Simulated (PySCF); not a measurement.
Es⁶⁷⁺ (einsteinium, charge +67) across methods

[Ar] 3d10 4s2 4p2, high-spin 3P determinant. Computed with PySCF 2.14 in an uncontracted even-tempered set (17 s from 11 bohr⁻², ratio 2.5; 14 p from 15 bohr⁻², ratio 2.5; 7 d from 26 bohr⁻², ratio 2.5; 4 f from 69 bohr⁻², ratio 2.7; 4 g from 100 bohr⁻², ratio 2.7), with scalar relativity by spin-free X2C-1e.

```
method   E (hartree)  mean ε 4s α (eV)  mean ε 4s β (eV)  mean ε 4p α (eV)  Σ⟨r²⟩ (bohr²)   ⟨S²⟩
  TPSS     -29797.06           -5397.2           -5379.7           -4890.7         0.6855  2.000
  BLYP     -29800.05           -5396.8           -5382.2           -4890.4         0.6852  2.000
r2SCAN     -29797.01           -5400.5           -5379.0           -4893.0         0.6857  2.000
   LDA     -29777.94           -5395.0           -5381.5           -4889.6         0.6856  2.000
  PBE0     -29797.05           -5410.0           -5389.4           -4900.2         0.6854  2.000
   UHF  -29791.97906           -5449.8           -5410.2           -4929.7         0.6857  2.000
   PBE     -29798.15           -5396.3           -5381.9           -4889.9         0.6853  2.000
```

Spin-orbit coupling is strong in this species (close to jj coupling), so the high-spin LS determinant is a model state, not a physical level.
